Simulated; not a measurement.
A set of 12 reactions (group exchange), with CCSD(T)/CBS values in kJ/mol:

```
                                                                         reaction      ΔE
                           `O=[C](S)[SbH2]` + `CCNN` → `CC[NH][SbH2]` + `NC(=O)S`  -169.6
                              `CBB(C)F` + `[CH3][AlH2]` → `CB[CH2][AlH2]` + `CBF`   -68.5
                  `C[SiH](O)[Si](O)(F)F` + `CON` → `C[SiH](N)O` + `CO[Si](O)(F)F`  -419.1
                   `C[SiH](O)[Si](O)(F)F` + `C=C` → `C=C[SiH](C)O` + `O[SiH](F)F`   -22.4
`C=[C]([GeH3])[SeH]` + `[CH3][InH][Cl]` → `[CH3][In]([Cl])[SeH]` + `C=[CH][GeH3]`  -152.1
                                        `C=CCO[SiH3]` + BH₃ → `BCO[SiH3]` + `C=C`   -29.0
               `C[O][Al]([SH])[SH]` + `CCSC=O` → `C[CH2][Al]([SH])[O]C` + `O=CSS`   130.4
                            `N#C[SiH2]C#N` + `C=CCCl` → `N#C[SiH2]Cl` + `C=CCC#N`  -114.6
                        `CSS[SiH2][SiH3]` + `C#COC` → `C[SiH2]SSC` + `C#CO[SiH3]`  -175.9
                            `O=[C](S)[SbH2]` + CH₃NH₂ → `[CH3][SbH2]` + `NC(=O)S`   -83.5
                              `CC(Cl)BS` + `FCC[SiH3]` → `[SiH3]CBS` + `CC(Cl)CF`   -35.4
                         `OCS[SiH3]` + `N[SiH](N)F` → `N[Si](N)(F)[SiH3]` + `OCS`    72.7
```

Program: an electronic-structure code. Geometries: PBE0-D4/def2-TZVP. ΔE: electronic, gas phase. CCSD(T)/CBS is the MP2 limit (def2-TZVPP, def2-QZVPP) plus CCSD(T) − MP2 in def2-TZVPP, frozen cores. This one scheme is used for every species. DFT in def2-TZVPP. B3LYP here is the variant with VWN-RPA as its local correlation; programs differ in this. Elements past krypton have def2 core potentials. For Ge, In, Sb, Se outer-core shells are correlated without core-valence functions, which leaves a few kJ/mol of doubt a bond. Scalar relativity is left out up to krypton. One conformer a species, not always the lowest.

Q: Give the mean, mean absolute and largest difference (level minus CCSD(T)/CBS, kJ/mol) for: PBE-D4, r2SCAN-D4, PBE0-D4, B3LYP-D4, ωB97X-V, ωB97M-V, B2PLYP, PBE0, B3LYP, MP2/def2-TZVPP, SCS-MP2/def2-TZVPP, HF/def2-QZVPP, HF/CBS(def2), CCSD/CBS(def2). (Best estimate.)

A: Computed: 
```
             level  mean  mean absolute  largest
            PBE-D4   8.2           13.9     54.7
         r2SCAN-D4   0.6            4.6     12.8
           PBE0-D4   3.2            8.5     30.2
          B3LYP-D4   3.2            6.1     21.5
           ωB97X-V   2.0            6.0     22.2
           ωB97M-V  -1.3            3.4     -8.9
            B2PLYP   0.0            1.8      5.6
              PBE0   2.5            8.3     29.4
             B3LYP   2.0            6.0     20.8
    MP2/def2-TZVPP  -3.1            7.1    -15.5
SCS-MP2/def2-TZVPP  -0.9            4.7     -8.1
     HF/def2-QZVPP  -7.0           11.2    -29.5
      HF/CBS(def2)  -7.1           11.3    -30.0
    CCSD/CBS(def2)  -1.7            2.2     -6.1
```

The largest T1 diagnostic in the set is 0.017, for `O=[C](S)[SbH2]` (customary mark 0.02).

CCSD(T)/CBS is a level of theory with its own doubt, and the functionals carry their triple-zeta basis error, so these figures describe this set and don't rank the functionals.

Wall-clock times of runs on species here (4 to 15 atoms): PBE-D4/def2-TZVPP single point (44 runs), 0.65 to 6 s each on 2 to 4 threads, plus one NVIDIA H100 GPU for 3 of the runs; B3LYP-D4/def2-TZVPP single point (44 runs), 0.55 to 9.5 s each on 2 to 4 threads, plus one NVIDIA H100 GPU for 3 of the runs; wB97X-V/def2-TZVPP single point (44 runs), 1.3 to 15 s each on 2 to 4 threads, plus one NVIDIA H100 GPU for 3 of the runs; CCSD(T)/def2-QZVPP single point (6 runs), 4.6 s to 6.2 min each on 2 threads, plus one NVIDIA H100 GPU for 4 of the runs; PBE0-D4/def2-TZVP relaxation (44 runs), 2 to 59 s each on 2 to 4 threads, plus one NVIDIA H100 GPU for 4 of the runs; PBE0-D4/def2-TZVP vibrational analysis (34 runs), 3.5 s to 5.1 min each on 2 to 4 threads, plus one NVIDIA H100 GPU for one of the runs. They ran on various AMD EPYC, Arm Neoverse and Intel Xeon processors (where recorded). Some hosts and some GPUs were shared, so the times are rough. The program was a development build.
